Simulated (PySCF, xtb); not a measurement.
C₂H₆BNO₂, SMILES OB(OC=C)N.

GFN2-xTB (xtb 6.7.1) at its own geometry gives an orbital gap of 5.02 eV and a dipole moment of 3.31 D.

The structure is a stationary point at PBE-D3(BJ)/def2-SVP. This is a generated structure with no PubChem entry under its InChIKey; it may be hypothetical. The values are those of a single conformer.

Problem. What does PySCF with ωB97X/def2-TZVP give? (An estimate is asked for; the answer gives what the named calculation found.)

Solution. gap 11.69 eV (levels -9.21 and 2.48 eV), dipole 3.13 D.
